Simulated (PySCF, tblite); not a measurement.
**selenium difluoride and acetonitrile**

A gas-phase complex of selenium difluoride and acetonitrile; neutral, singlet. The structure comes from a short search (6 tight-binding starts) and was relaxed by PBE0-D3(BJ)/def2-SVPD; another way of binding may lie lower. Frequencies by PBE0-D3(BJ)/def2-SVPD show no clear imaginary mode.

Parts: 1 = selenium difluoride (F[Se]F), atoms 1–3; 2 = acetonitrile (CC#N), atoms 4–9.

Coordinates in Å:
```
F1     -0.544   -0.071    0.392
Se2     1.001    0.459   -0.277
F3      0.292    0.838   -1.869
C4      2.241   -0.940    4.474
C5      1.977   -0.505    3.118
N6      1.760   -0.163    2.039
H7      2.634   -0.104    5.068
H8      1.310   -1.300    4.934
H9      2.977   -1.755    4.471
```

```json
{"contact": "F3–Se2···N6", "kind (by geometry)": "chalcogen bond", "distance (Å)": "2.515", "angle (°)": "174"}
```

Interaction energies are complex less parts, with the parts frozen as they stand in it; counterpoise-corrected, in kcal/mol (PySCF).

Give the interaction energy at each level run.


| level | interaction | superposition error removed |
| --- | --- | --- |
| wB97M-D3(BJ)/def2-SVPD | -7.73 | -1.85 |
| PBE0-D3(BJ)/def2-SVPD | -9.19 | -1.81 |

What holds them together? Decompose the wB97M-D3(BJ)/def2-SVPD energy: frozen parts, their antisymmetrised product, then relaxation.

electrostatic -20.9, Pauli repulsion +25.3, orbital relaxation -12.8, dispersion correction -1.2 kcal/mol, which sum to the value before the counterpoise correction; the Pauli term holds the exchange-correlation of the frozen density too. Of the attraction, 60 % is electrostatic, 37 % is orbital relaxation, 4 % is dispersion correction.

The parts were also relaxed and run alone, at the levels used for the complex: shieldings by PBE0/pcSseg-2; core levels by delta-SCF with SCAN, pcX-2 on the ionised atom and pcseg-1 elsewhere, spin-free X2C.

Values alone: F3–Se2 bond (Å): 1.754; shielding of Se2 (ppm): -2033.6; shielding of N6 (ppm): -38.2; shielding of F3 (ppm): 382.5; F1 1s core level (eV): 692.89; F3 1s core level (eV): 692.89; N6 1s core level (eV): 405.35.

What does binding change?


```json
{"property": "F3–Se2 bond (Å)", "alone": "1.754", "in the complex": "1.783", "change": "+0.029"}
{"property": "shielding of Se2 (ppm)", "alone": "-2033.6", "in the complex": "-1439.4", "change": "+594.2"}
{"property": "shielding of N6 (ppm)", "alone": "-38.2", "in the complex": "-17.1", "change": "+21.1"}
{"property": "shielding of F3 (ppm)", "alone": "382.5", "in the complex": "287.9", "change": "-94.7"}
{"property": "F1 1s core level (eV)", "alone": "692.89", "in the complex": "691.47", "change": "-1.42"}
{"property": "F3 1s core level (eV)", "alone": "692.89", "in the complex": "690.96", "change": "-1.93"}
{"property": "N6 1s core level (eV)", "alone": "405.35", "in the complex": "405.84", "change": "+0.49"}
```

The core-hole state of N6 is spin-contaminated (⟨S²⟩ 0.81 against 0.75 for a pure doublet), so that value and differences from it are less sure.

What are the binding energy from relaxed parts (wB97M-D3(BJ)/def2-SVPD), and ΔH and ΔG of association at 298.15 K and 1 atm?

-7.31 kcal/mol, -6.53 with zero-point energy; ΔH -6.1 and ΔG +2.6 kcal/mol, from harmonic vibrations by PBE0-D3(BJ)/def2-SVPD with low modes damped.

Shieldings and excitations lack spin-orbit coupling, which matters at and next to atoms heavier than Zn.

The 5 runs behind this took 17 min in all, one thread each of Arm Neoverse V1 on a shared host, launched as `OMP_NUM_THREADS=1 python cluster_run.py task.json out`.
